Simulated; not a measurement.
Species: the thulium ion Tm4+. Configuration: [Xe] 4f10 6s1 (not the ground configuration).

Method: Dirac Kohn-Sham, BP86, spin-unpolarised, spherical densities, point nucleus; open shells fill j = l - 1/2 first; computed with a radial shooting solver on a logarithmic mesh with Libxc functionals.

Energy parts (hartree):
| part | energy |
|---|---|
| total | -13579.6976 |
| kinetic | 15042.1232 |
| electron-nucleus | -33505.0853 |
| Hartree | 5169.2780 |
| exchange-correlation | -286.0136 |

Orbitals (lengths in bohr, moments of r in powers of bohr):
orbital	occ.	eigenvalue (hartree)	<r>
1s1/2	2	-2179.028	0.02001
2s1/2	2	-369.5271	0.08429
2p1/2	2	-352.3016	0.07008
2p3/2	4	-316.2717	0.07747
3s1/2	2	-85.10917	0.2205
3p1/2	2	-77.53469	0.2103
3p3/2	4	-69.93011	0.2242
3d3/2	4	-57.01294	0.1974
3d5/2	6	-55.35245	0.2017
4s1/2	2	-18.82251	0.4960
4p1/2	2	-15.77226	0.5038
4p3/2	4	-14.03520	0.5350
4d3/2	4	-9.01134	0.5588
4d5/2	6	-8.69177	0.5695
5s1/2	2	-4.01953	1.161
5p1/2	2	-3.11379	1.268
5p3/2	4	-2.84280	1.350
4f5/2	6	-2.55756	0.6799
4f7/2	4	-2.50528	0.6884
5d3/2	0	-1.60486	1.742
5d5/2	0	-1.57365	1.774
6s1/2	1	-1.35527	2.599
6p1/2	0	-1.10953	2.913
6p3/2	0	-1.05414	3.048

The highest occupied level is 6s1/2 at -36.879 eV. The configuration is held as typed, so some empty levels lie below it. Summed over all electrons, <r^2> = 35.30 bohr^2, which gives a Langevin (diamagnetic) susceptibility term of -28 x 10^-6 cm^3/mol. The density falls to 0.001 e/bohr^3 at r = 3.70 bohr.

The run behind this needed 0.18 s of wall time on one thread (processor not recorded).
